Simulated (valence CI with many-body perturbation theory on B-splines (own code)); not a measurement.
The numbers below are computed, except where a source is named.
# Hyperfine factors and g values of Og105+

Level of theory: relativistic CI+MBPT: three valence electrons over a frozen Dirac-Fock core [Ne], a basis of 11 s, 11 p, 10 d, 8 f, 5 g, 2 h functions for each j, with the one-electron correlation potential Σ1 (screened to all orders), the two-electron term Σ2, the three-electron term Σ3, Breit, model QED; selected single and double excitations, second order for the rest, scaled by the run's own slope (own B-spline code, finite nucleus).

The last digits are not significant, and no measured levels were compared; by estimate large intervals hold to a few tenths of a per cent, small ones and those within an open d or f shell to about a per cent. The start configuration was taken from a lighter ion of the sequence.

A/g_I is the dipole constant over the nuclear g factor μ/I (μ in nuclear magnetons, uniformly magnetised nucleus), B/Q the quadrupole constant per barn. Both hold the static response of the core; the bare values leave it out. Large factors of s and p1/2 electrons are usually good to 5 to 10 %; those of open d and f shells near neutrality can be off by tens of per cent, and small factors of p3/2, d and f electrons come from cancelling terms and can be off by a factor of two or in sign, in half-filled shells by more. B is blank for J = 1/2, where it vanishes, and for nearly pure S terms. Energies count from the lowest level.

Levels are named by their leading jj configuration (3d3/2^4 stands for four electrons in 3d with j = 3/2), which in mixed levels can hold well under half, so a name can repeat and another be missing. Letters in brackets count levels of one name in rising energy.

| Level | E (eV) | g | A/g_I (MHz) | A/g_I bare | B/Q (MHz/b) | B/Q bare |
| --- | --- | --- | --- | --- | --- | --- |
| (3s^2 3p1/2) J=1/2 | 0.0 | 0.604 | 5.09e+07 | 5.02e+07 |  |  |
| (3s 3p1/2^2) J=1/2 | 323.1 | 1.962 | 1.04e+08 | 1.02e+08 |  |  |
| (3s^2 3p3/2) J=3/2 | 4128.3 | 1.295 | 1190000 | 1180000 | 2810000 | 2790000 |
| (3s 3p1/2 3p3/2) J=3/2 [a] | 4387.6 | 1.565 | 1.62e+07 | 1.60e+07 | 2340000 | 2310000 |
| (3s 3p1/2 3p3/2) J=5/2 | 4421.2 | 1.289 | 3.17e+07 | 3.12e+07 | 2660000 | 2630000 |
| (3s 3p1/2 3p3/2) J=3/2 [b] | 4453.9 | 0.974 | 6600000 | 6520000 | 984000 | 977000 |
| (3s 3p1/2 3p3/2) J=1/2 | 4476.3 | 1.300 | -4.98e+07 | -4.90e+07 |  |  |
| (3s^2 3d3/2) J=3/2 | 4559.8 | 0.804 | 508000 | 551000 | 729000 | 733000 |
| (3s 3p1/2 3d3/2) J=3/2 [a] | 4759.3 | 0.703 | -4420000 | -4300000 | 974000 | 976000 |
| (3p1/2^2 3p3/2) J=3/2 | 4787.6 | 1.045 | 4430000 | 4380000 | 1830000 | 1810000 |
| (3s 3p1/2 3d3/2) J=5/2 | 4800.9 | 0.971 | 3.14e+07 | 3.09e+07 | 446000 | 456000 |
| (3s 3p1/2 3d3/2) J=1/2 | 4860.3 | 0.413 | -5.07e+07 | -4.98e+07 |  |  |
| (3s 3p1/2 3d3/2) J=3/2 [b] | 4882.2 | 1.212 | 2.27e+07 | 2.24e+07 | 695000 | 693000 |
| (3p1/2^2 3d3/2) J=3/2 | 5158.5 | 0.759 | 645000 | 667000 | 526000 | 535000 |
| (3s^2 3d5/2) J=5/2 | 5233.4 | 1.164 | 288000 | 298000 | 495000 | 493000 |
| (3s 3p1/2 3d5/2) J=5/2 [a] | 5498.0 | 1.331 | 8060000 | 7940000 | 464000 | 461000 |
| (3s 3p1/2 3d5/2) J=7/2 | 5527.6 | 1.197 | 2.24e+07 | 2.20e+07 | 335000 | 334000 |
| (3s 3p1/2 3d5/2) J=5/2 [b] | 5548.7 | 1.007 | 1250000 | 1270000 | 415000 | 412000 |
| (3s 3p1/2 3d5/2) J=3/2 | 5552.6 | 1.112 | -3.06e+07 | -3.01e+07 | 257000 | 256000 |
| (3p1/2^2 3d5/2) J=5/2 | 5887.7 | 1.165 | 197000 | 231000 | 428000 | 426000 |
| (3s 3p3/2^2) J=5/2 | 8538.1 | 1.421 | 2.19e+07 | 2.15e+07 | 174000 | 172000 |
| (3s 3p3/2^2) J=1/2 | 8607.6 | 1.932 | 1.04e+08 | 1.03e+08 |  |  |
| (3s 3p3/2^2) J=3/2 | 8619.2 | 1.166 | -1.95e+07 | -1.91e+07 | -142000 | -141000 |
| (3p1/2 3p3/2^2) J=5/2 | 8878.8 | 1.170 | 1.50e+07 | 1.48e+07 | 61100 | 60900 |
| (3p1/2 3p3/2^2) J=3/2 | 8891.9 | 1.418 | -3790000 | -3730000 | -96600 | -96400 |
| (3p1/2 3p3/2^2) J=1/2 | 8923.7 | 0.846 | 6.32e+07 | 6.22e+07 |  |  |
| (3s 3p3/2 3d3/2) J=3/2 [a] | 8936.8 | 1.212 | 4680000 | 4610000 | 128000 | 119000 |
| (3s 3p3/2 3d3/2) J=1/2 [a] | 8940.3 | 1.853 | 2.65e+07 | 2.61e+07 |  |  |
| (3s 3p3/2 3d3/2) J=7/2 | 8949.3 | 1.166 | 1.57e+07 | 1.54e+07 | 3340000 | 3320000 |
| (3s 3p3/2 3d3/2) J=5/2 [a] | 8950.0 | 1.126 | 6130000 | 6050000 | 1670000 | 1650000 |
| (3s 3p3/2 3d3/2) J=3/2 [b] | 9006.8 | 0.982 | 5810000 | 5740000 | -1400000 | -1380000 |
| (3s 3p3/2 3d3/2) J=5/2 [b] | 9021.2 | 0.971 | -2290000 | -2220000 | 1240000 | 1240000 |
| (3s 3p3/2 3d3/2) J=1/2 [b] | 9038.2 | 0.595 | 3.21e+07 | 3.16e+07 |  |  |
| (3p1/2 3p3/2 3d3/2) J=5/2 [a] | 9229.6 | 0.931 | 1.08e+07 | 1.07e+07 | -221000 | -215000 |
| (3p1/2 3p3/2 3d3/2) J=3/2 [a] | 9245.3 | 0.848 | 7220000 | 7130000 | -1580000 | -1560000 |
| (3p1/2 3p3/2 3d3/2) J=1/2 [a] | 9252.0 | 0.150 | 2.49e+07 | 2.45e+07 |  |  |
| (3p1/2 3p3/2 3d3/2) J=7/2 | 9258.8 | 0.972 | 8050000 | 7950000 | 3300000 | 3280000 |
| (3p1/2 3p3/2 3d3/2) J=3/2 [b] | 9309.5 | 0.985 | -6620000 | -6490000 | 227000 | 221000 |
| (3p1/2 3p3/2 3d3/2) J=5/2 [b] | 9309.6 | 1.082 | -1340000 | -1300000 | 2480000 | 2460000 |
| (3p1/2 3p3/2 3d3/2) J=1/2 [b] | 9318.1 | 1.676 | 2.59e+07 | 2.55e+07 |  |  |

Cost: a run of the calculation behind this needed 80 s of wall time on one thread of Arm Neoverse V1. The host was shared with other jobs, which can slow a run.
